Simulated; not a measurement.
## Redistribution: CH2BrF + CBr2ClF → CH2F2 + CBr3Cl

Species: CH2BrF (bromofluoromethane) `FCBr`, singlet; CBr2ClF (dibromochlorofluoromethane) `FC(Cl)(Br)Br`, singlet; CH2F2 (difluoromethane) `FCF`, singlet; CBr3Cl (tribromochloromethane) `ClC(Br)(Br)Br`, singlet. The partners trade Br for F; both sit on C, so the bond types are kept.

Shapes, held fixed at every level: PBE0-D4/def2-TZVP. Programs: an electronic-structure code. The zero-point and thermal change to 298 K, harmonic and unscaled (PBE0-D4/def2-TZVP), is +1.1 kJ/mol.

**What was measured.** Tabulated heats of formation (Active Thermochemical Tables): CH2BrF -212.4; CBr2ClF -187.4; CH2F2 -451.0; CBr3Cl +53.0 kJ/mol, which give ΔH(298 K) = +1.8 kJ/mol.

```
              level                    kind  ΔH (kJ/mol)  computed − measured
        HF/def2-SVP            Hartree–Fock         +6.2                 +4.4
      HF/def2-TZVPP            Hartree–Fock        +12.6                +10.8
  PBE-D4/def2-TZVPP                     GGA        +13.0                +11.2
BHLYP-D4/def2-TZVPP           global hybrid         +5.2                 +3.4
 wB97M-V/def2-TZVPP  range-separated hybrid        +10.5                 +8.8
    CCSD/def2-TZVPP   coupled cluster or CI         +2.8                 +1.0
 CCSD(T)/def2-TZVPP   coupled cluster or CI         +1.4                 -0.4
```

Nearest: CCSD(T)/def2-TZVPP (-0.4); farthest: PBE-D4/def2-TZVPP (+11.2). 5 of 7 levels lie within 10 kJ/mol. Relativity is left out for Br unless named. Correlated rows may include outer-core shells of Br, which these sets cover unevenly.

Run times: 24 timed runs behind this (inputs of 5 atoms) took 0.3 s to 1.9 min of wall time each (median 3.7 s), on 2 to 4 threads of AMD EPYC 7R13 (where recorded), plus one NVIDIA H100 GPU for 3 of the runs. Some hosts and some GPUs were shared, and the program was a development build.
